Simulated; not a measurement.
Reactions of C$_{3}$H$_{9}$ClSi (`C[SiH](C)CCl`).

Isolated molecules relaxed with PBE0-D4/def2-TZVP; ΔE leaves out vibrations. CCSD(T)/CBS adds triple-zeta CCSD(T) − MP2 to the extrapolated MP2 energy (def2 sets, frozen cores). This one scheme is used for every species, atoms too. DFT in def2-TZVPP. Open shells (•) are unrestricted, without spin–orbit coupling. Spin–orbit coupling would lower the free atoms: a little for C, Cl, Si. def2 core potentials past Kr. Bonds to Ge, In, Se are less sure, by a few kJ/mol each and by 10 to 20 or more in all where they break to atoms, as the def2 sets lack core-valence functions. Scalar relativity is left out up to krypton. Each species was taken in one conformer, which may not be the lowest.

```csv
reaction,HF/CBS(def2) (kJ/mol),ωB97M-V (kJ/mol),B2PLYP (kJ/mol),CCSD(T)/CBS(def2) (kJ/mol)
`C[SiH](C)CCl` + `BO` → `BO[SiH](C)C` + `CCl`,-123,-96,-103,-97
`C[SiH](C)CCl` + `NCOCF` → `C[SiH](F)CCl` + `CCOCN`,-165,-149,-155,-157
`C[SiH](C)CCl` + `CNP` → `C[SiH](C)NP` + `CCCl`,-119,-110,-112,-113
`C[SiH](C)CCl` → chlorotrimethylsilane,-190,-188,-186,-187
`C[SiH](C)CCl` + HCl → `C[SiH](Cl)CCl` + CH₄,-121,-111,-114,-110
`C[SiH](C)CCl` + `C=N` → `N=CCCl` + `C[SiH2]C`,10,16,11,16
`C[SiH](C)CCl` + `[GeH3][SeH]` → `C[SiH2]C` + `Cl[CH2][GeH2][SeH]`,18,20,15,15
`C[SiH](C)CCl` + CH₃OH → `CO[SiH](C)C` + `CCl`,-123,-102,-108,-101
`C[SiH](C)CCl` → 3 C• + Cl• + 9 H• + Si•,3863,5099,5020,5083
`C[SiH](C)CCl` + `[NH2][In]([OH])[SH]` → `C[SiH](S)CCl` + `[CH3][In]([NH2])[OH]`,52,40,41,38
```

Largest T1 diagnostic: 0.015, for `[NH2][In]([OH])[SH]`.

Wall times of runs on species here (2 to 15 atoms): PBE0-D4/def2-TZVPP single point (24 runs), 0.2 to 12 s each on 2 to 4 threads, plus one NVIDIA H100 GPU for one of the runs; CCSD(T)/def2-TZVPP single point (24 runs), 0.25 s to 16 min each on 2 to 4 threads, plus one NVIDIA H100 GPU for one of the runs. They ran on various AMD EPYC, Arm Neoverse and Intel Xeon processors (where recorded). Some hosts and some GPUs were shared, so the times are rough. The program was a development build.
